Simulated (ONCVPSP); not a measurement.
BLYP ONCV dataset for Al (Z = 13), scalar-relativistic all-electron reference.

ONCVPSP 4.0.1 input, shortened (lines: element, Z, core and valence counts, functional; n l f; lmax; l rc ep ncon nbas qcut; lloc lpopt rc5 dvloc0; l nproj debl; icmod fcfact rcfact), BLYP, scalar-relativistic:

```
  Al 13.00    1    4  -106131      upf
    1    0    2.00
    2    0    2.00
    2    1    6.00
    3    0    2.00
    3    1    1.00
    2
    0    0.90    0.00    4    7   14.10
    1    0.90    0.00    5    9   12.00
    2    0.85    0.13    4    7   13.20
    2    5    0.85    0.00
    0    2    2.90
    1    3    2.20
    2    0    3.80
    1    0.55    0.00
```

What the tests gave:

```json
{"Cutoffs needed": "195 Ha and 318 Ha (the cutoffs (Ha) at which the residual kinetic energy of the hardest occupied pseudo-wave falls to 1 and 0.1 mHa per electron)", "Ghost test": "no bound ghost flagged; GHOST(+) flagged for p at 436.2 eV", "Configuration tests": "1 of 4 tests not solved or not reliable", "rms error of d²Exc/dni dnj": "1.29 mHa without and 1.75 mHa with the model core"}
```

Generation and tests took about 6.5 s on one core of a shared server CPU.
